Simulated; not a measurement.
Species: Mc0.5+. Configuration: [Rn] 5f14 6d10 7s2 7p(up 1.5, down 1) (fractional occupations, a model configuration). All-electron calculation, scalar-relativistic Kohn-Sham, LDA (Slater exchange, Perdew-Wang correlation), spin-polarised, spherical densities, point nucleus. Program: a radial shooting solver on a logarithmic mesh with Libxc functionals.

Radial electron density D(r) = 4 pi r^2 rho(r):

| r (bohr) | D(r) (e/bohr) | spin D(r) |
|---|---|---|
| 0.0006014 | 54.39 | -0.0000232 |
| 0.0007058 | 63.06 | -0.0000263 |
| 0.0008282 | 72.79 | -0.0000295 |
| 0.0009719 | 83.58 | -0.0000327 |
| 0.001141 | 95.37 | -0.0000354 |
| 0.001338 | 108.0 | -0.0000372 |
| 0.001571 | 121.4 | -0.0000375 |
| 0.001843 | 135.0 | -0.0000352 |
| 0.002163 | 148.4 | -0.0000287 |
| 0.002538 | 161.0 | -0.0000158 |
| 0.002979 | 172.0 | 0.00000672 |
| 0.003496 | 180.4 | 0.0000432 |
| 0.004102 | 185.6 | 0.0000998 |
| 0.004814 | 186.7 | 0.000184 |
| 0.005604 | 183.9 | 0.000300 |
| 0.006577 | 177.2 | 0.000470 |
| 0.007718 | 168.0 | 0.000701 |
| 0.009057 | 158.7 | 0.00100 |
| 0.01063 | 152.4 | 0.00138 |
| 0.01247 | 152.7 | 0.00181 |
| 0.01464 | 162.1 | 0.00226 |
| 0.01718 | 180.8 | 0.00262 |
| 0.02016 | 205.4 | 0.00278 |
| 0.02365 | 229.0 | 0.00259 |
| 0.02776 | 242.8 | 0.00194 |
| 0.03257 | 240.5 | 0.000902 |
| 0.03823 | 223.4 | -0.000192 |
| 0.04486 | 202.0 | -0.000741 |
| 0.05264 | 191.8 | -0.000145 |
| 0.06178 | 202.5 | 0.00165 |
| 0.0725 | 227.0 | 0.00366 |
| 0.08508 | 243.3 | 0.00420 |
| 0.09984 | 232.1 | 0.00245 |
| 0.1172 | 198.4 | 0.0000425 |
| 0.1375 | 170.7 | 0.000343 |
| 0.1613 | 171.3 | 0.00424 |
| 0.1893 | 188.0 | 0.00733 |
| 0.2222 | 185.8 | 0.00477 |
| 0.2607 | 150.0 | 0.0000100 |
| 0.306 | 104.6 | 0.00247 |
| 0.3591 | 81.05 | 0.0118 |
| 0.4214 | 80.71 | 0.0140 |
| 0.4945 | 81.57 | 0.00320 |
| 0.5803 | 70.36 | -0.00218 |
| 0.681 | 52.77 | 0.0144 |
| 0.7991 | 38.37 | 0.0366 |
| 0.9303 | 29.65 | 0.0340 |
| 1.092 | 23.15 | 0.00483 |
| 1.281 | 17.42 | -0.0143 |
| 1.503 | 12.31 | 0.0141 |
| 1.764 | 8.209 | 0.0878 |
| 2.07 | 5.223 | 0.169 |
| 2.43 | 3.207 | 0.215 |
| 2.851 | 1.920 | 0.210 |
| 3.346 | 1.116 | 0.166 |
| 3.927 | 0.6105 | 0.106 |
| 4.608 | 0.2985 | 0.0549 |
| 5.407 | 0.1230 | 0.0225 |
| 6.346 | 0.04054 | 0.00705 |
| 7.447 | 0.01020 | 0.00164 |
| 8.739 | 0.001878 | 0.000270 |
| 10.26 | 0.0002420 | 0.0000301 |

D(r) has 5 maxima, at r = 0.00463, 0.0294, 0.0871, 0.203, 0.468 bohr, and minima at 0.0115, 0.0526, 0.148, 0.386 bohr, inside which lie 1.77, 10.41, 30.19, 62.91 electrons.

The calculation behind this took 0.54 s (wall time) on one thread (processor not recorded).
